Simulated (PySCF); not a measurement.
C₂H₅Zn, doublet, geometry from GFN2-xTB (such geometries of metal compounds can be far from the true shape) (the spin is typed, not shown lowest); B3LYP/6-31G, IEF-PCM(water) (PySCF).

A correct input:

Input for PySCF:
```python
from pyscf import gto, scf, dft, solvent

mol = gto.M(
    atom='''
Zn    0.436159    0.704967    0.497403
C    -0.022510   -1.218253   -0.526155
C    -1.406435   -1.164168   -1.134267
H     0.051036   -2.010322    0.218548
H     0.739031   -1.371355   -1.290342
H    -1.483721   -0.366389   -1.873445
H    -2.168552   -1.002417   -0.371494
H    -1.648897   -2.104011   -1.642814
''',
    basis='6-31g',
    charge=0,
    spin=1,
    verbose=4,
)

mf = dft.UKS(mol)
mf.xc = 'b3lyp'
mf = mf.PCM()
mf.with_solvent.method = 'IEF-PCM'
mf.with_solvent.eps = 78.3553
mf.kernel()
```

It converges to -1858.26321 Eh.

Edit:
```diff
 mf.xc = 'b3lyp'
-mf = mf.PCM()
-mf.with_solvent.method = 'IEF-PCM'
-mf.with_solvent.eps = 78.3553
+mf.PCM()
 mf.kernel()
```

What happens when this is run?

mf.PCM() returns a new object, which wasn't kept. The run ends without an error, but with the wrong result: -1858.25721 Eh against -1858.26321 Eh for the correct input (3.76 kcal/mol).

Edit:
```diff
 mf = mf.PCM()
-mf.with_solvent.method = 'IEF-PCM'
+mf.with_solvent.method = 'IEFPCM-SMD'
 mf.with_solvent.eps = 78.3553
```

What does the program do after this edit?

The model's name is misspelt. The program stops before any SCF cycle: `RuntimeError: Unknown implicit solvent model: IEFPCM-SMD`.

Edit:
```diff
 mf.with_solvent.method = 'IEF-PCM'
-mf.with_solvent.eps = 78.3553
+mf.with_solvent.eps = 'water'
 mf.kernel()
```

What does the program do after this edit?

Eps was given the solvent's name. The program stops before any SCF cycle: `TypeError: unsupported operand type(s) for -: 'str' and 'float'`.
